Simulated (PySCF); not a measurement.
Computed structure and properties of Yb(CN)3

System: Yb(CN)3 (singlet in the valence; each metal's 4f electrons, 13 of them, lie in its core potential, out of spins and levels); start: template (D3h). Method: PySCF 2.14.0, RKS PBE0, Yb lcecp-1-SVP with ECP59, C def2-SVP, N def2-SVP; non-relativistic Hamiltonian with scalar-relativistic core potentials where named; density fitting; no spin-orbit coupling.

Input of the relaxation:

```python
mol = gto.M(atom='''
Yb     0.00000     0.00000    -0.00000
C      2.39161    -0.00001    -0.00000
N      3.56164    -0.00001    -0.00000
C     -1.19580     2.07120     0.00000
N     -1.78081     3.08447     0.00000
C     -1.19581    -2.07119     0.00000
N     -1.78083    -3.08446     0.00000''',
    basis={'Yb': 'lcecp-1-SVP', 'C': 'def2-SVP', 'N': 'def2-SVP'},
    ecp={'Yb': 'lcecp-1-SVP'},
    charge=0, spin=0)
mf = dft.RKS(mol, xc='PBE0')
mf.grids.atom_grid = (50, 194)  # f atoms: unpruned, at least (60, 302)
mf = mf.density_fit()  # fitting sets: Yb AutoAux, C def2-universal-JKFIT, N def2-universal-JKFIT
mf.conv_tol = 1e-08; mf.max_cycle = 55
mf.kernel(dm0)  # dm0: converged density of the start geometry
# quasi-Newton relaxation in Cartesian coordinates to a largest gradient under 0.00045 Eh/bohr, steps kept in the point group
```

Run from Python with OMP_NUM_THREADS=2; the lines above give its settings. Where DIIS fails, smearing, a level shift and second-order steps follow.
It took 26 s on 2 threads of Arm Neoverse V1, with other jobs on the host, from the converged density of the start.

Course of the relaxation:

```json
{"step": "0", "energy above end (eV)": "0.1487", "largest force component within the symmetry (eV/Å)": "0.508"}
{"step": "1", "energy above end (eV)": "0.0449", "largest force component within the symmetry (eV/Å)": "0.753"}
{"step": "2", "energy above end (eV)": "0.0117", "largest force component within the symmetry (eV/Å)": "0.967"}
{"step": "3", "energy above end (eV)": "0.0005", "largest force component within the symmetry (eV/Å)": "0.200"}
{"step": "4", "energy above end (eV)": "0.0000", "largest force component within the symmetry (eV/Å)": "0.024"}
{"step": "5", "energy above end (eV)": "0.0000", "largest force component within the symmetry (eV/Å)": "0.002"}
```

Relaxed geometry (D3h):

```xyz
7

Yb    0.0000    0.0000    0.0000
C     2.2992    0.0000    0.0000
N     3.4652    0.0000    0.0000
C    -1.1496    1.9911    0.0000
N    -1.7326    3.0010    0.0000
C    -1.1496   -1.9911    0.0000
N    -1.7326   -3.0010    0.0000
```

```csv
contact,Å
Yb1–C2 (CN),2.299
Yb1–C4 (CN),2.299
Yb1–C6 (CN),2.299
```

On the finer grid (75, 302):

```json
{
 "HOMO": "-9.99 eV",
 "LUMO": "-3.69 eV",
 "Dipole about the centre of mass": "0.00 D",
 "Set of Mulliken populations of Yb1 outside the core potential": "s 2.36, p 6.28, d 0.96, f 0.02",
 "D3(BJ) dispersion energy (not in the energies)": "-0.154 eV"
}
```

```csv
atom,Mulliken (e),Löwdin (e),spin (e)
Yb1,1.38,0.83,0.00
C2,-0.38,-0.27,0.00
N3,-0.08,-0.01,0.00
C4,-0.38,-0.27,0.00
N5,-0.08,-0.01,0.00
C6,-0.38,-0.27,0.00
N7,-0.08,-0.01,0.00
```

The 4f levels lie in the core potential and are missing. Their spin isn't counted.

On the grid (50, 194), as all that follows. Harmonic modes: a minimum within the noise of the softest modes; lowest 21 cm⁻¹ (negative: unstable), highest 2291 cm⁻¹, zero-point energy 0.564 eV.

Taking off one CN (charge -1, singlet; the rest: singlet) in vacuum, both parts rigid, costs 9.17 eV; the small basis without counterpoise inflates it. Most of it is the attraction of opposite charges; other ways to part are cheaper, and one spin state was tried for the rest.

Rigid scan of CN along the line from its metal:

```
distance to C2 (Å)  energy (eV)
              2.00        0.760
              2.10        0.297
              2.20        0.065
              2.30        0.000
              2.40        0.051
              2.50        0.184
              2.70        0.593
              3.00        1.349
              3.40        2.335
              3.90        3.343
```

One start shape was tried, so this needn't be the lowest isomer.

An lcecp potential fixes the number of 4f electrons, so in runs with it no electron can move into or out of that shell.
